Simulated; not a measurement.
`CO[SiH2][SnH3]` + NH₃ → `CO[SiH2]N` + `[SnH4]`  (cleavage of the Si–Sn bond)

Gas-phase electronic energies from the program, PBE0-D4/def2-TZVP geometries. CCSD(T)/CBS is the MP2 limit (def2-TZVPP, def2-QZVPP) plus CCSD(T) − MP2 in def2-TZVPP, frozen cores. This one scheme is used for every species. Functionals use def2-TZVPP. B3LYP here is the variant with VWN-RPA as its local correlation; programs differ in this. def2 core potentials past Kr. For Sn outer-core shells are correlated without core-valence functions, which leaves a few kJ/mol of doubt a bond. One conformer a species, not always the lowest.

CCSD(T)/CBS gives -42.5 kJ/mol.

Question: Another level gave -51.2 kJ/mol. Which?
A. B3LYP-D4/def2-TZVPP
B. PBE0-D4/def2-TZVPP
C. PBE-D4/def2-TZVPP
D. B2PLYP/def2-TZVPP

Answer: D. B2PLYP -51.2, B3LYP-D4 -45.4, PBE0-D4 -38.2, PBE-D4 -32.6 kJ/mol.

Largest T1 diagnostic among the species: 0.013.

From PBE to PBE0 (25 % exact exchange), in def2-TZVPP and without D4, ΔE moves by −5.7 kJ/mol. The D4 term adds +4.2 kJ/mol with B3LYP and +2.6 kJ/mol with PBE0; it sums over pairs of atoms, weighted by their polarisabilities, and B3LYP, whose exchange is more repulsive, gets the larger term. In def2-TZVPP, CCSD(T) changes the Hartree–Fock value by +16.9 kJ/mol (the triples alone add +2.3 kJ/mol) and MP2 changes it by +15.9 kJ/mol.

CCSD(T)/CBS has its own doubt, a few kJ/mol and more with outer-core shells, so smaller differences from it don't rank the levels.

Wall times of runs on species here (4 to 12 atoms): PBE0-D4/def2-TZVPP single point (4 runs), 0.46 to 3.4 s each on 2 to 4 threads; MP2/def2-QZVPP single point, 19 s on 4 threads. They ran on AMD EPYC 7R13 or Arm Neoverse V2. The hosts were shared, so the times are rough. The program was a development build.
